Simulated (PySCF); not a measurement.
Al(H)(Me)2(NH3) (C2H10AlN), SMILES N.[CH3][AlH][CH3] (of its parts, which are bonded in the computed structure), neutral, multiplicity 1.

Geometry optimised at B3LYP-D3(BJ)/def2-SVP. The structure was generated by enumeration; whether it is a known compound was not checked.

All values below come from B3LYP/def2-TZVP run with PySCF.

Symmetry labels are those of the subgroup Cs that the program uses (full group Cs).

**Question.** List the valence orbital energies around the gap with their symmetry. (Estimate from the structure and the level; the computed values follow.)

**Answer.** 
| orbital | symmetry | energy (eV) |
|---|---|---|
| HOMO−7 | A' | -11.76 |
| HOMO−6 | A' | -10.07 |
| HOMO−5 | A' | -9.96 |
| HOMO−4 | A" | -9.79 |
| HOMO−3 | A" | -9.76 |
| HOMO−2 | A' | -8.62 |
| HOMO−1 | A' | -6.82 |
| HOMO | A" | -6.69 |
| LUMO | A' | -0.51 |
| LUMO+1 | A' | 0.97 |
| LUMO+2 | A" | 1.10 |
| LUMO+3 | A' | 1.49 |
